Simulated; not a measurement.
A set of 12 reactions (group exchange), with CCSD(T)/CBS values in kJ/mol:

```json
{"reaction": "`C=C(Cl)[TeH]` + `BCl` → `ClB[TeH]` + `C=CCl`", "ΔE": "-100.9"}
{"reaction": "`[CH3][AlH][TeH]` + `C#C` → `C#C[TeH]` + `[CH3][AlH2]`", "ΔE": "157.9"}
{"reaction": "`ClBB[SeH]` + `CCCF` → `FCBCl` + `CCB[SeH]`", "ΔE": "-30.9"}
{"reaction": "`ClC[SiH2][SbH2]` + `CC(F)(F)Cl` → `Cl[SiH2][SbH2]` + `CC(F)(F)CCl`", "ΔE": "-132.5"}
{"reaction": "`[AlH2][O][SnH2][SiH3]` + SiH₄ → `[SiH3][SnH2][SiH3]` + `[OH][AlH2]`", "ΔE": "0.3"}
{"reaction": "`CC#[C][GeH2][NH2]` + `CF` → `[NH2][GeH2][CH2]F` + `C#CC`", "ΔE": "51.6"}
{"reaction": "`C[O][GeH2][SeH]` + `CC[SiH3]` → `[SiH3]CC[SeH]` + `C[O][GeH3]`", "ΔE": "112.6"}
{"reaction": "`F[SiH2][GeH2][SiH3]` + `[BH2][AlH2]` → `[BH2][AlH][SiH3]` + `F[SiH2][GeH3]`", "ΔE": "14.0"}
{"reaction": "`FCCBS` + `BCl` → `SBBCl` + `CCF`", "ΔE": "10.3"}
{"reaction": "`[SiH3][SiH2][SiH2][GeH2][SiH2][SiH3]` + `[AlH3]` → `[AlH2][SiH2][SiH2][SiH3]` + `[SiH3][SiH2][GeH3]`", "ΔE": "9.3"}
{"reaction": "`F[SiH2]N[SiH2][SiH3]` + `C=C([SiH3])[SiH3]` → `[SiH3]C=C([SiH3])[SiH3]` + `F[SiH2]N[SiH3]`", "ΔE": "9.0"}
{"reaction": "`[Cl][GeH2][SeH]` + `CC(C)(F)F` → `[CH3][GeH2][Cl]` + `CC(F)(F)[SeH]`", "ΔE": "95.2"}
```

Gas-phase electronic energies from the program, PBE0-D4/def2-TZVP geometries. CCSD(T)/CBS is the MP2 limit (def2-TZVPP, def2-QZVPP) plus CCSD(T) − MP2 in def2-TZVPP, frozen cores. This one scheme is used for every species. Functionals use def2-TZVPP. B3LYP here is the variant with VWN-RPA as its local correlation; programs differ in this. def2 core potentials past Kr. For Ge, Sb, Se, Sn, Te outer-core shells are correlated without core-valence functions, which leaves a few kJ/mol of doubt a bond. Scalar relativity is left out up to krypton. Each species was taken in one conformer, which may not be the lowest. Close contacts that the SMILES don't draw, and that count in the energies: H···Al 2.01 Å in `[AlH2][SiH2][SiH2][SiH3]`.

Give the mean, mean absolute and largest difference (level minus CCSD(T)/CBS, kJ/mol) for: r2SCAN-D4, B3LYP-D4, ωB97X-V, ωB97M-V, PBE, B3LYP, HF/def2-TZVPP, MP2/def2-TZVPP, CCSD/def2-TZVPP, HF/def2-QZVPP, MP2/def2-QZVPP, SCS-MP2/def2-QZVPP, MP2/CBS(def2), CCSD/CBS(def2). (Estimate.)

The calculation gave: 
```csv
level,mean,mean absolute,largest
r2SCAN-D4,-1.7,4.4,-11.0
B3LYP-D4,0.0,2.5,-6.5
ωB97X-V,-0.5,1.8,-6.5
ωB97M-V,-0.8,2.3,-6.1
PBE,-4.6,9.3,-22.2
B3LYP,-2.0,4.0,-9.7
HF/def2-TZVPP,3.3,6.3,19.9
MP2/def2-TZVPP,0.8,3.4,9.0
CCSD/def2-TZVPP,-0.2,1.7,3.9
HF/def2-QZVPP,3.2,6.1,19.8
MP2/def2-QZVPP,1.0,3.3,-6.4
SCS-MP2/def2-QZVPP,1.1,4.3,8.7
MP2/CBS(def2),1.2,3.5,6.8
CCSD/CBS(def2),0.1,1.0,-3.7
```

The largest T1 diagnostic in the set is 0.015, for `SBBCl` (customary mark 0.02).

CCSD(T)/CBS is a level of theory with its own doubt, and the functionals carry their triple-zeta basis error, so these figures describe this set and don't rank the functionals.

Wall times of runs on species here (4 to 20 atoms): PBE0-D4/def2-TZVPP single point (47 runs), 0.35 to 7 s each on 2 to 4 threads, plus one NVIDIA H100 GPU for 2 of the runs; r2SCAN-D4/def2-TZVPP single point (47 runs), 0.65 to 9.5 s each on 2 to 4 threads, plus one NVIDIA H100 GPU for 2 of the runs; wB97X-V/def2-TZVPP single point (47 runs), 0.85 to 17 s each on 2 to 4 threads, plus one NVIDIA H100 GPU for 2 of the runs; PBE0-D4/def2-TZVP relaxation (47 runs), 1.1 to 95 s each on 2 to 4 threads, plus one NVIDIA H100 GPU for 4 of the runs; MP2/def2-QZVPP single point (35 runs), 7 to 39 s each on 2 to 4 threads, plus one NVIDIA H100 GPU for 3 of the runs; PBE0-D4/def2-TZVP vibrational analysis (35 runs), 3.1 s to 4 min each on 2 to 4 threads, plus one NVIDIA H100 GPU for one of the runs. They ran on various AMD EPYC, Arm Neoverse and Intel Xeon processors (where recorded). Some hosts and some GPUs were shared with other jobs. The program was a development build.
